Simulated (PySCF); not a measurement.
Predicted microwave data (PBE0-D3(BJ)/def2-SVP geometry optimisation, gas phase (PySCF 2.14.0)) for one isomer of C4H9FGe:

| Property | Result |
| --- | --- |
| Rotational constants | A = 2299, B = 1823, C = 1086 MHz |
| Dipole components | \|μa\| = 1.53 D, \|μb\| = 0.22 D, \|μc\| = 0.26 D |
| Inertial defect | -31.53 u·Å² |
| κ | 0.22 |

Problem. Which structure is it? (One computed conformer of each.)
A. `[CH2:1]=[CH:2][C@H:3]([GeH3:4])[CH2:5][F:6]` with C1–C2–C3–Ge4 -110°, C2–C3–C5–F6 169°
B. `[CH3:1][Ge@H:2]1[CH2:3][C@@H:4]([F:5])[CH2:6]1` with C1–Ge2–C3–C4 92°, Ge2–C3–C4–F5 -89°, C3–C4–C6–Ge2 -25°, C1–Ge2–C6–C4 -92°
C. `[CH3:1][C@@H:2]1[GeH2:3][CH2:4][C@@H:5]1[F:6]` with C1–C2–Ge3–C4 -142°, C2–Ge3–C4–C5 20°, Ge3–C4–C5–F6 88°, C1–C2–C5–C4 155°
D. `[F:1][C@H:2]1[CH2:3][CH2:4][GeH2:5][CH2:6]1` with F1–C2–C3–C4 65°, C2–C3–C4–Ge5 35°, C3–C4–Ge5–C6 -10°, C4–Ge5–C6–C2 -16°

Solution. A. It is C=C[C@H]([GeH3])CF, an asymmetric top, point group C1. The candidates at the same level (rigid rotor, commonest isotopes):

| SMILES | A (MHz) | B (MHz) | C (MHz) | μa (D) | μb (D) | μc (D) | Δ (u·Å²) | point group | rotor |
| --- | --- | --- | --- | --- | --- | --- | --- | --- | --- |
| F[C@H]1C[CH2][GeH2][CH2]1 | 3897 | 1855 | 1583 | 0.07 | 0.50 | 1.57 | -82.89 | C1 | asymmetric top |
| [CH3][Ge@H]1[CH2][C@@H](F)[CH2]1 | 3766 | 1932 | 1697 | 0.68 | 1.03 | 0.00 | -97.92 | Cs | asymmetric top |
| C[C@@H]1[GeH2][CH2][C@@H]1F | 3237 | 2048 | 1523 | 0.54 | 0.37 | 1.52 | -71.00 | C1 | asymmetric top |
| C=C[C@H]([GeH3])CF | 2299 | 1823 | 1086 | 1.53 | 0.22 | 0.26 | -31.53 | C1 | asymmetric top |

`[CH3][Ge@H]1[CH2][C@@H](F)[CH2]1` has A 64 % too high; `C[C@@H]1[GeH2][CH2][C@@H]1F` has A 41 % too high; `F[C@H]1C[CH2][GeH2][CH2]1` has A 70 % too high. No structure here is proved a minimum.

Run times: 4 timed runs behind this (PBE0-D3(BJ)/def2-SVP geometry optimisation; inputs of 15 atoms) needed 81 s to 2.1 min of wall time each, on one thread of Intel Xeon Platinum 8488C (where recorded). Some hosts were shared with other jobs.
